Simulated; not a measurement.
Removal energies from the lawrencium ion Lr12+, [Hg] 5f8 6p3, by Delta-SCF beside the eigenvalue of the level emptied. Calculated with a radial shooting solver on a logarithmic mesh with Libxc functionals: scalar-relativistic Kohn-Sham, LDA (Slater exchange, Perdew-Wang correlation), spin-polarised, spherical densities, finite nucleus; Fermi nuclear charge, rms radius of each element as measured or else 0.836 A^(1/3) + 0.57 fm. Open shells are filled with parallel spins first.

| removed from | final configuration | Delta-SCF (eV) | -eigenvalue (eV) |
|---|---|---|---|
| 6p | [Hg] 5f8 6p2 | 222.80 | 213.99 |
| 5f | [Hg] 5f7 6p3 | 227.89 | 215.68 |
| 6s | [Xe] 4f14 5d10 5f8 6s1 6p3 | 271.83 | 262.20 |
| 5d | [Xe] 4f14 5d9 5f8 6s2 6p3 | 385.11 | 371.64 |

Timing: 5 timed runs behind this took 0.33 to 0.34 s of wall time each (median 0.34 s), on one thread (processor not recorded).
